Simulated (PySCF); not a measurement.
**Input and output**

[Tl(CN)2]+ (singlet). PySCF 2.14.0, RKS CAM-B3LYP, Tl def2-SVP with ECP60, C def2-SVP, N def2-SVP; non-relativistic Hamiltonian with scalar-relativistic core potentials where named; density fitting; no spin-orbit coupling. Purpose: singlet excitations, Tamm-Dancoff CAM-B3LYP.

```python
mol = gto.M(atom='''
Tl     0.00000     0.00000     0.68230
C      2.05107    -0.00000     0.68318
N      3.22706    -0.00000     0.68588
C     -2.05107     0.00000     0.68318
N     -3.22706     0.00000     0.68588''',
    basis={'Tl': 'def2-SVP', 'C': 'def2-SVP', 'N': 'def2-SVP'},
    ecp={'Tl': 'def2-SVP'},
    charge=1, spin=0)
mf = dft.RKS(mol, xc='CAMB3LYP')
mf.grids.atom_grid = (50, 194)
mf = mf.density_fit()  # fitting sets: Tl def2-universal-JKFIT, C def2-universal-JKFIT, N def2-universal-JKFIT
mf.conv_tol = 1e-08; mf.max_cycle = 55
mf.kernel(dm0)  # dm0: converged density of the relaxed state
td = mf.TDA(); td.nstates = 8; td.kernel()
```

Run from Python with OMP_NUM_THREADS=2; the lines above give its settings. Where DIIS fails, smearing, a level shift and second-order steps follow.
It took 15 s on 2 threads of Arm Neoverse V2, with other jobs on the host, from an already converged density.

Question: Where do the frontier levels lie, over both spins?

Answer: HOMO -17.12 eV, LUMO -7.98 eV. 

Question: What are the Mulliken charges and spins?

Answer: 
```json
{"atom": "Tl1", "charge (e)": "0.796", "spin (e)": "0.000"}
{"atom": "C2", "charge (e)": "-0.125", "spin (e)": "0.000"}
{"atom": "N3", "charge (e)": "0.227", "spin (e)": "0.000"}
{"atom": "C4", "charge (e)": "-0.125", "spin (e)": "0.000"}
{"atom": "N5", "charge (e)": "0.227", "spin (e)": "0.000"}
```

Question: Which singlet excitations follow (Tamm-Dancoff, 8 states)?

Answer: 
| state | eV | oscillator strength |
| --- | --- | --- |
| 1 | 5.54 | 0.0000 |
| 2 | 5.68 | 0.0000 |
| 3 | 5.68 | 0.0000 |
| 4 | 5.77 | 0.0000 |
| 5 | 5.96 | 0.0000 |
| 6 | 5.96 | 0.0000 |
| 7 | 6.05 | 0.0000 |
| 8 | 6.05 | 0.0000 |

The geometry was relaxed with PBE (Tl def2-SVP with ECP60, C def2-SVP, N def2-SVP).
